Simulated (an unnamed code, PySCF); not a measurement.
PySCF was given this input:
```python
from pyscf import gto, scf, dft

mol = gto.M(
    atom='''
C     2.54633656    0.34613736    0.04126230
C     1.01659727    0.59806744   -0.13674803
N     0.45094667    1.49651782   -0.70529373
N     0.36602343   -0.57276357    0.63718732
C    -1.03838185   -0.79589937    0.39669959
C    -1.80856950    0.44788034    0.83386891
C    -1.35572873   -1.09781319   -1.08108936
H     2.78656341    0.17722451    1.09263820
H     2.86783606   -0.52840364   -0.53383155
H     3.09633348    1.21632692   -0.31724544
H     0.89088290   -1.42013345    0.42737675
H    -1.36062988   -1.67035360    1.00641352
H    -1.35494912    1.27273857    0.27573907
H    -1.67252320    0.62004679    1.89963496
H    -2.87248598    0.35556613    0.61307309
H    -2.42631140   -1.23372109   -1.23984936
H    -1.00079041   -0.24767044   -1.65952531
H    -0.83423889   -1.99813603   -1.41163928
''',
    basis='sto-3g',
    charge=-1,
    verbose=4,
)

mf = dft.RKS(mol)
mf.xc = 'r2scan'
mf.grids.atom_grid = (99, 590)
mf.grids.prune = None
mf.kernel()
```

Question: Write the same job for the unnamed code.

Answer: One answer among several that fit: 
Unnamed-code input:
```yaml
crystal:
  periodic: [false, false, false]
  atoms:
    - {symbol: C, position_ang: [2.54633656, 0.34613736, 0.04126230]}
    - {symbol: C, position_ang: [1.01659727, 0.59806744, -0.13674803]}
    - {symbol: N, position_ang: [0.45094667, 1.49651782, -0.70529373]}
    - {symbol: N, position_ang: [0.36602343, -0.57276357, 0.63718732]}
    - {symbol: C, position_ang: [-1.03838185, -0.79589937, 0.39669959]}
    - {symbol: C, position_ang: [-1.80856950, 0.44788034, 0.83386891]}
    - {symbol: C, position_ang: [-1.35572873, -1.09781319, -1.08108936]}
    - {symbol: H, position_ang: [2.78656341, 0.17722451, 1.09263820]}
    - {symbol: H, position_ang: [2.86783606, -0.52840364, -0.53383155]}
    - {symbol: H, position_ang: [3.09633348, 1.21632692, -0.31724544]}
    - {symbol: H, position_ang: [0.89088290, -1.42013345, 0.42737675]}
    - {symbol: H, position_ang: [-1.36062988, -1.67035360, 1.00641352]}
    - {symbol: H, position_ang: [-1.35494912, 1.27273857, 0.27573907]}
    - {symbol: H, position_ang: [-1.67252320, 0.62004679, 1.89963496]}
    - {symbol: H, position_ang: [-2.87248598, 0.35556613, 0.61307309]}
    - {symbol: H, position_ang: [-2.42631140, -1.23372109, -1.23984936]}
    - {symbol: H, position_ang: [-1.00079041, -0.24767044, -1.65952531]}
    - {symbol: H, position_ang: [-0.83423889, -1.99813603, -1.41163928]}
basis:
  gaussian:
    orbitals: STO-3G
hamiltonian:
  xc: r2scan
total_charge: -1
accuracy: high
```

Both were run: PySCF gave -302.517004 Eh and the unnamed code -302.517046 Eh, 0.043 mEh apart.
